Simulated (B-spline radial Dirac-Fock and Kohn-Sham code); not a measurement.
These are calculated numbers from a radial B-spline solver; the model is configuration-average Dirac-Fock orbitals.

Q: This computed X-ray form factor belongs to an atom or ion in its tabulated ground configuration. Which?

```
sin θ/λ (Å⁻¹)     f₀
          0.1  6.999
          0.2  6.997
          0.4  6.987
          0.6  6.972
          0.7  6.961
          0.8  6.950
          1.1  6.905
          1.2  6.888
          1.4  6.848
```

A: Mt¹⁰²⁺, with 7 electrons in [He] 2s2 2p3. f₀ tends to the number of electrons as s goes to zero, which the first rows give only roughly, and the rate of fall reflects the nuclear charge, 109.

Q: This computed X-ray form factor belongs to an atom or ion in its tabulated ground configuration. Which?

```
sin θ/λ (Å⁻¹)      f₀
         0.15  27.814
          0.2  27.671
         0.25  27.489
         0.35  27.010
          0.5  26.029
          1.4  16.671
            4   4.871
            5   3.873
            6   3.005
```

A: Gd³⁶⁺, with 28 electrons in [Ar] 3d10. f₀ tends to the number of electrons as s goes to zero, which the first rows give only roughly, and the rate of fall reflects the nuclear charge, 64.

Q: This computed X-ray form factor belongs to an atom or ion in its tabulated ground configuration. Which?

| sin θ/λ (Å⁻¹) | f₀ |
| --- | --- |
| 0.05 | 12.996 |
| 0.2 | 12.943 |
| 0.4 | 12.776 |
| 0.5 | 12.653 |
| 0.8 | 12.149 |
| 0.9 | 11.942 |
| 1.8 | 9.675 |
| 3 | 7.025 |
| 6 | 3.392 |

A: Tm⁵⁶⁺, with 13 electrons in [Ne] 3s2 3p1. f₀ tends to the number of electrons as s goes to zero, which the first rows give only roughly, and the rate of fall reflects the nuclear charge, 69.

Q: This computed X-ray form factor belongs to an atom or ion in its tabulated ground configuration. Which?

| sin θ/λ (Å⁻¹) | f₀ |
| --- | --- |
| 0.09 | 7.998 |
| 0.14 | 7.995 |
| 0.29 | 7.978 |
| 0.46 | 7.946 |
| 0.73 | 7.865 |
| 0.92 | 7.787 |
| 1.87 | 7.169 |
| 2.36 | 6.734 |
| 4.77 | 4.292 |

A: Re⁶⁷⁺, with 8 electrons in [He] 2s2 2p4. f₀ tends to the number of electrons as s goes to zero, which the first rows give only roughly, and the rate of fall reflects the nuclear charge, 75.

Q: This computed X-ray form factor belongs to an atom or ion in its tabulated ground configuration. Which?

```tsv
sin θ/λ (Å⁻¹)	f₀
0.1	23.922
0.2	23.690
0.3	23.311
0.35	23.069
0.5	22.154
0.6	21.407
1.8	10.569
2	9.302
6	2.595
```

A: Pr³⁵⁺, with 24 electrons in [Ar] 3d6. f₀ tends to the number of electrons as s goes to zero, which the first rows give only roughly, and the rate of fall reflects the nuclear charge, 59.
